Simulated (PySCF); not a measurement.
# Steps of a relaxation of Dy(amd)3

Dy(amd)3 (singlet in the valence; each metal's 4f electrons, 9 of them, lie in its core potential, out of spins and levels; a saddle point, relaxed within its symmetry). PySCF 2.14.0, RKS B3LYP, Dy lcecp-1-SVP with ECP55, N def2-SVP, C def2-SVP, H def2-SVP; non-relativistic Hamiltonian with scalar-relativistic core potentials where named; density fitting; no spin-orbit coupling. Origin of the start: template. Columns: position (Å) and force (eV/Å). Energies are counted from the last step; some of the 7 steps are shown. Forces carry noise of the integration grid, about 0.01 to 0.03 eV/Å.

Run from Python with OMP_NUM_THREADS=4. Where DIIS fails, smearing, a level shift and second-order steps follow.
It took 86 s on 4 threads of Arm Neoverse V1 (shared host), from the converged density of the start.

```xyz
19
step 0  E = 0.280 eV
Dy    0.0000    0.0000    0.0000     0.00    0.00    0.00
N     2.2359    0.0000    1.1350    -0.92    0.00   -0.14
N     2.2359    0.0000   -1.1350    -0.92    0.00    0.14
C     2.9160    0.0000    0.0000    -0.09    0.00    0.00
H     4.0159    0.0000    0.0000     0.34    0.00    0.00
H     2.7359    0.0000    2.0200     0.20    0.00   -0.30
H     2.7359    0.0000   -2.0200     0.20    0.00    0.30
N    -1.1180    1.9364    1.1350     0.46   -0.80   -0.14
N    -1.1180    1.9364   -1.1350     0.46   -0.80    0.14
C    -1.4580    2.5253    0.0000     0.05   -0.08    0.00
H    -2.0080    3.4779    0.0000    -0.17    0.29    0.00
H    -1.3680    2.3694    2.0200    -0.10    0.17   -0.30
H    -1.3680    2.3694   -2.0200    -0.10    0.17    0.30
N    -1.1180   -1.9364    1.1350     0.46    0.80   -0.14
N    -1.1180   -1.9364   -1.1350     0.46    0.80    0.14
C    -1.4580   -2.5253    0.0000     0.05    0.08    0.00
H    -2.0080   -3.4779    0.0000    -0.17   -0.29    0.00
H    -1.3680   -2.3694    2.0200    -0.10   -0.17   -0.30
H    -1.3680   -2.3694   -2.0200    -0.10   -0.17    0.30
```

```xyz
19
step 2  E = 0.027 eV
Dy    0.0000    0.0000    0.0000     0.00    0.00    0.00
N     2.1575    0.0000    1.1286     0.11    0.00    0.10
N     2.1575    0.0000   -1.1286     0.11    0.00   -0.10
C     2.8534    0.0000    0.0000    -0.29    0.00    0.00
H     3.9680    0.0000    0.0000    -0.18    0.00    0.00
H     2.7148    0.0000    1.9777    -0.06    0.00   -0.02
H     2.7148    0.0000   -1.9777    -0.06    0.00    0.02
N    -1.0788    1.8685    1.1286    -0.06    0.09    0.10
N    -1.0788    1.8685   -1.1286    -0.06    0.09   -0.10
C    -1.4267    2.4712    0.0000     0.15   -0.25    0.00
H    -1.9840    3.4364    0.0000     0.09   -0.16    0.00
H    -1.3574    2.3511    1.9777     0.03   -0.05   -0.02
H    -1.3574    2.3511   -1.9777     0.03   -0.05    0.02
N    -1.0788   -1.8685    1.1286    -0.06   -0.09    0.10
N    -1.0788   -1.8685   -1.1286    -0.06   -0.09   -0.10
C    -1.4267   -2.4711    0.0000     0.15    0.25    0.00
H    -1.9840   -3.4364    0.0000     0.09    0.16    0.00
H    -1.3574   -2.3511    1.9777     0.03    0.05   -0.02
H    -1.3574   -2.3511   -1.9777     0.03    0.05    0.02
```

```xyz
19
step 4  E = 0.000 eV
Dy    0.0000    0.0000    0.0000     0.00    0.00    0.00
N     2.1298    0.0000    1.1349     0.02    0.00   -0.03
N     2.1298    0.0000   -1.1349     0.02    0.00    0.03
C     2.8131    0.0000    0.0000    -0.02    0.00    0.00
H     3.9231    0.0000    0.0000    -0.01    0.00    0.00
H     2.6938    0.0000    1.9772    -0.01    0.00    0.02
H     2.6938    0.0000   -1.9772    -0.01    0.00   -0.02
N    -1.0649    1.8444    1.1349    -0.01    0.02   -0.02
N    -1.0649    1.8444   -1.1349    -0.01    0.02    0.02
C    -1.4065    2.4362    0.0000     0.01   -0.02    0.00
H    -1.9615    3.3975    0.0000     0.00   -0.01    0.00
H    -1.3469    2.3329    1.9772     0.00   -0.01    0.02
H    -1.3469    2.3329   -1.9772     0.00   -0.01   -0.02
N    -1.0649   -1.8444    1.1349    -0.01   -0.02   -0.02
N    -1.0649   -1.8444   -1.1349    -0.01   -0.02    0.02
C    -1.4065   -2.4362    0.0000     0.01    0.02    0.00
H    -1.9616   -3.3975    0.0000     0.00    0.01    0.00
H    -1.3469   -2.3329    1.9772     0.00    0.01    0.02
H    -1.3469   -2.3329   -1.9772     0.00    0.01   -0.02
```

Q: Where does the relaxation end?

A: It converges at step 6 in D3h:
```xyz
19
step 6  E = 0
Dy    0.0000    0.0000    0.0000
N     2.1296    0.0000    1.1348
N     2.1296    0.0000   -1.1348
C     2.8126    0.0000    0.0000
H     3.9223    0.0000    0.0000
H     2.6906    0.0000    1.9794
H     2.6906    0.0000   -1.9794
N    -1.0648    1.8443    1.1348
N    -1.0648    1.8443   -1.1348
C    -1.4063    2.4358    0.0000
H    -1.9611    3.3968    0.0000
H    -1.3453    2.3301    1.9794
H    -1.3453    2.3301   -1.9794
N    -1.0648   -1.8443    1.1348
N    -1.0648   -1.8443   -1.1348
C    -1.4063   -2.4358    0.0000
H    -1.9612   -3.3968    0.0000
H    -1.3453   -2.3301    1.9794
H    -1.3453   -2.3301   -1.9794
```

Q: How did the contacts change?

A: 
```tsv
contact	start (Å)	end (Å)
Dy1–N2 (amd)	2.508	2.413
Dy1–N8 (amd)	2.508	2.413
Dy1–N14 (amd)	2.508	2.413
```


An lcecp potential fixes the number of 4f electrons, so in runs with it no electron can move into or out of that shell.
